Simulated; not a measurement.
Two members of one family (Porphine complexes), computed with an electronic-structure code in the gas phase. HOMO and LUMO are taken over both spins. Binding counts from free atoms in the multiplicity of their measured ground term, without zero-point energy. Names give formal oxidation states. A dash marks a value that wasn't run or was left out as unsound. The structures are stationary points that may keep the symmetry of their start. Remarks come from the PBE and PBE0 runs and from stability tests at other levels; not every state was tested.

First: CrCl porphine (quartet, charge 0, PBE-D4/def2-SVP geometry).

```xyz
38

C    -1.3234   -1.7909   -3.6765
C    -0.5281   -2.8081   -3.2115
C     0.0309   -2.3582   -1.9560
C     0.8949   -3.1134   -1.1597
C     1.4551   -2.6963    0.0494
C     2.3563   -3.4928    0.8521
C     2.6727   -2.7398    1.9553
C     1.9653   -1.4869    1.8214
C     2.0208   -0.4448    2.7486
C     1.3550    0.7775    2.6365
C     1.4372    1.8474    3.6058
C     0.6423    2.8646    3.1395
C     0.0771    2.4116    1.8879
C    -0.7968    3.1622    1.0988
C    -1.3468    2.7500   -0.1167
C    -2.2433    3.5489   -0.9223
C    -2.5605    2.7955   -2.0250
C    -1.8581    1.5399   -1.8890
C    -1.9246    0.4924   -2.8093
C    -1.2470   -0.7241   -2.7046
N    -0.4079   -1.0811   -1.6658
N    -1.1123    1.5322   -0.7253
N     0.5307    1.1418    1.5884
N     1.2355   -1.4711    0.6488
H    -1.9153   -1.7536   -4.5994
H    -0.3278   -3.7831   -3.6705
H     1.1586   -4.1187   -1.5167
H     2.6976   -4.5014    0.5919
H     3.3301   -2.9992    2.7930
H     2.6438   -0.5981    3.6417
H     2.0343    1.8124    4.5245
H     0.4483    3.8426    3.5946
H    -1.0741    4.1605    1.4633
H    -2.5784    4.5606   -0.6659
H    -3.2133    3.0580   -2.8672
H    -2.5613    0.6391   -3.6928
Cr   -0.1260   -0.0629    0.0788
Cl   -1.8420   -0.9126    1.1538
```

| level | HOMO (eV) | LUMO (eV) | gap (eV) | binding per atom (eV) |
| --- | --- | --- | --- | --- |
| LDA (SPW92)/def2-TZVP | -4.83 | -3.58 | 1.25 | 6.31 |
| PBE-D4/def2-SVP | -4.68 | -3.21 | 1.47 | 5.73 |
| PBE-D4/def2-TZVP | -4.76 | -3.29 | 1.47 | 5.63 |
| r2SCAN-D4/def2-TZVP | -5.30 | -3.24 | 2.05 | 5.40 |
| PBE0-D4/def2-SVP | -5.85 | -2.70 | 3.15 | 5.55 |

Metal–donor distances: 4 × N 2.04 Å, 1 × Cl 2.20 Å. Remarks: spin-contaminated (⟨S²⟩ up to 1.76) (doublet).

Second: ScCl porphine (singlet, charge 0, PBE-D4/def2-SVP geometry).

```xyz
38

C     0.313    4.218    0.914
C     1.311    3.742    1.732
C     1.384    2.310    1.517
C     2.250    1.433    2.192
C     2.296    0.034    2.069
C     3.150   -0.845    2.843
C     2.860   -2.130    2.449
C     1.829   -2.038    1.436
C     1.219   -3.131    0.797
C     0.165   -3.085   -0.131
C    -0.494   -4.240   -0.707
C    -1.491   -3.764   -1.526
C    -1.443   -2.317   -1.450
C    -2.322   -1.442   -2.110
C    -2.356   -0.041   -2.001
C    -3.332    0.822   -2.634
C    -3.041    2.108   -2.242
C    -1.889    2.030   -1.368
C    -1.290    3.121   -0.715
C    -0.223    3.076    0.199
N     0.449    1.933    0.576
N    -1.487    0.716   -1.245
N    -0.425   -1.930   -0.604
N     1.511   -0.714    1.217
H    -0.042    5.250    0.807
H     1.939    4.305    2.433
H     2.942    1.886    2.918
H     3.871   -0.514    3.600
H     3.295   -3.067    2.820
H     1.583   -4.129    1.078
H    -0.229   -5.283   -0.497
H    -2.209   -4.338   -2.123
H    -3.085   -1.904   -2.754
H    -4.143    0.480   -3.288
H    -3.567    3.033   -2.508
H    -1.726    4.112   -0.914
Sc    0.460    0.058   -0.526
Cl    1.968    0.244   -2.254
```

**Question.** What does the change do? Estimate second minus first.

**Answer.** 
```csv
level,Δ HOMO (eV),Δ LUMO (eV),Δ gap (eV),Δ binding per atom (eV)
LDA (SPW92)/def2-TZVP,-0.70,0.07,0.76,0.08
PBE-D4/def2-SVP,-0.52,0.02,0.55,0.09
PBE-D4/def2-TZVP,-0.53,0.02,0.55,–
r2SCAN-D4/def2-TZVP,-0.12,0.00,0.12,–
PBE0-D4/def2-SVP,-0.08,-0.01,0.07,0.11
```

Metal–donor distances: 4 × N 2.18 Å, 1 × Cl 2.30 Å. Remarks: restricted SCF unstable in HF.

Cost: 19 timed runs behind this (inputs of 38 atoms) took 3.1 to 36 s of wall time each (median 9.6 s), on one NVIDIA H100 GPU, with 2 threads of AMD EPYC 7R13. Of these: PBE-D4/def2-SVP single point (2 runs), 3.1 to 7.5 s each; PBE0-D4/def2-SVP single point (2 runs), 3.4 to 9.6 s each; PBE0-D4/def2-TZVP single point (2 runs), 4.6 to 16 s each; PBE-D4/def2-TZVP single point (6 runs), 4.6 to 17 s each; r2SCAN-D4/def2-TZVP single point (3 runs), 9 to 25 s each; PBE-D4/def2-SVP relaxation (2 runs), 23 to 36 s each. Launch command of the longest: `dft run in.yaml --threads 2 --pin off --events-out ev --progress --plain --max-ram 32768MiB --backend cuda --devices 0, --max-vram 18GiB`. Each time covers all that its run computed. The hosts and some GPUs were shared, so the times are rough. The program was a development build.
